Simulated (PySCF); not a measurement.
A survey of 19F NMR shifts

- geometry: GFN2-xTB
- NMR shieldings at PBE0/pcSseg-1/GIAO
- code: PySCF 2.14
- equivalent nuclei averaged, no solvent, one computed conformer, relativity neglected

Shieldings were converted by a linear fit to measured shifts: 19F: δ = 146.13 − 0.903σ +14.6 on sp3 carbon (rms 6.0 ppm, 223 shifts, 7.0 ppm with the 5 outliers that the fit left out vs CFCl3, solution or neat liquid). Occasional misses reach two or three times the rms, and more in compound classes unlike the fitted ones.

(1) Give the 19F shifts of `CCC#CC(=O)C(F)(F)F`.

(2) Order these by 19F shift, lowest first.
A. FC(F)(F)Cc1ccoc1
B. CCCC[C@H](C)F
C. CC(C)C(C)(C)F

Results:

(1) 
| compound | environment | δ (ppm) |
| --- | --- | --- |
| CCC#CC(=O)C(F)(F)F | fluorine of a CF3 group (×3) | -75.3 |

(2) B (-184.1 ppm, fluorine on an sp3 carbon), C (-150.5 ppm, fluorine on an sp3 carbon), A (-69.6 ppm, fluorine of a CF3 group).

Run times: 4 timed runs behind this (PBE0/pcSseg-1 NMR shielding; inputs of 15 to 20 atoms) took 23 to 76 s of wall time each, on one thread of various AMD EPYC, Arm Neoverse and Intel Xeon processors (where recorded). Some hosts were shared with other jobs, which can slow a run.
